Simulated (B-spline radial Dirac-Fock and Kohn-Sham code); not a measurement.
**Electron momentum distribution of Lr²⁶⁺: Compton profiles**

System: Lr²⁶⁺, [Xe] 4f14 5d9.

Level of theory: the impulse approximation on configuration-average Dirac-Fock orbitals; a radial finite-basis atomic code. pz is in atomic units of momentum; subshell profiles are per electron, for a selection of subshells; open shells are spread over both j values by their weights.

```
  pz  J total  J 3p1/2  J 3d3/2   J 5d3/2   J 5d5/2
   0    4.230   0.0284   0.0210    0.0990     0.102
0.43    4.217   0.0284   0.0210    0.0990     0.102
0.57    4.206   0.0284   0.0210    0.0990     0.102
0.76    4.187   0.0284   0.0210    0.0990     0.102
   1    4.154   0.0284   0.0210    0.0990     0.102
 1.4    4.075   0.0284   0.0210    0.0987     0.101
 1.8    3.963   0.0284   0.0210    0.0977     0.100
 2.4    3.729   0.0283   0.0210    0.0936    0.0954
 3.2    3.318   0.0283   0.0210    0.0807    0.0809
 4.3    2.708   0.0281   0.0210    0.0521    0.0502
 5.7    2.131   0.0276   0.0210    0.0207    0.0188
 7.7    1.657   0.0261   0.0208   0.00698   0.00706
  10    1.234   0.0233   0.0202   0.00634   0.00644
  14   0.7164   0.0164   0.0180   0.00249   0.00219
  18   0.4525  0.00964   0.0144  0.000689  0.000649
  24   0.2541  0.00344  0.00871  0.000511  0.000538
```

J(0) = 4.230. The 5d5/2 subshell gives the largest part, 13 %.

Mean momentum ⟨p⟩ by subshell (a.u.): 1s1/2 142, 2s1/2 50.0, 2p1/2 64.2, 2p3/2 47.3, 3s1/2 24.1, 3p1/2 28.6, 3p3/2 23.6, 3d3/2 28.3, 3d5/2 27.0, 4s1/2 13.1, 4p1/2 14.7, 4p3/2 12.7, 4d3/2 14.4, 4d5/2 13.8, 4f5/2 15.4, 4f7/2 15.1, 5s1/2 7.16, 5p1/2 7.79, 5p3/2 6.97, 5d3/2 7.49, 5d5/2 7.27.

Values without a named source are computed, but for edge energies of neutral atoms, which are taken from tables.
